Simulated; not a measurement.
The gradient vanishes at this geometry of C3H4Si2 (point group C1).

```xyz
9

Si     1.2346     0.0873    -0.6665
Si    -0.4909     1.7483    -0.5894
C     -1.5911     0.2893     0.0239
C     -0.7481    -0.6923     0.1856
C      0.3997    -1.3399     0.1377
H      2.6088     0.1939    -0.0753
H      0.6447     1.4227     0.5155
H     -2.6090     0.1921    -0.3332
H      0.7697    -2.0992     0.8113
```
Charge 0, spin multiplicity 1.

### Question
Is this stationary point a minimum or a saddle point for PBE0/def2-TZVP, restricted? Give the evidence from the Hessian.

### Answer
Minimum. Modes (cm⁻¹): 209, 269, 310, 482, 498, 507, 566, 601, 685, 706, 769, 796 (the lowest ones).
